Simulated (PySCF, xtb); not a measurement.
1,2,2-trisilylethylsilane (C2H14Si4), SMILES [SiH3]C(C([SiH3])[SiH3])[SiH3]. The values are those of a single conformer.

Harmonic wavenumbers (cm⁻¹) from GFN2-xTB run with xtb at its own minimum, in rising order: 39, 113, 113, 123, 148, 157, 158, 178, 201, 282, 344, 466, 490, 511, 512, 520, 533, 543, 618, 659, 715, 771, 773, 777, 782, 788, 789, 789, 798, 803, 805, 814, 825, 834, 846, 1062, 1091, 1103, 1227, 1282, 2219, 2223, 2230, 2231, 2240, 2242, 2249, 2252, 2257, 2258, 2271, 2273, 2846, 2852.

**Question.** What does PySCF with ωB97X-D3(BJ)/def2-SVP give at its own minimum? (Estimate from the structure and the level; the computed values follow.)

**Answer.** 52, 100, 120, 135, 151, 152, 158, 207, 219, 253, 284, 480, 560, 574, 584, 608, 612, 667, 735, 763, 801, 841, 862, 925, 930, 943, 955, 959, 959, 962, 967, 968, 969, 974, 986, 1057, 1069, 1114, 1243, 1276, 2243, 2244, 2249, 2252, 2252, 2255, 2256, 2259, 2260, 2263, 2271, 2271, 3040, 3042. Paired by order, the mean absolute difference is 66 cm⁻¹ and the zero-point energies are 81.5 and 86.2 kcal/mol.
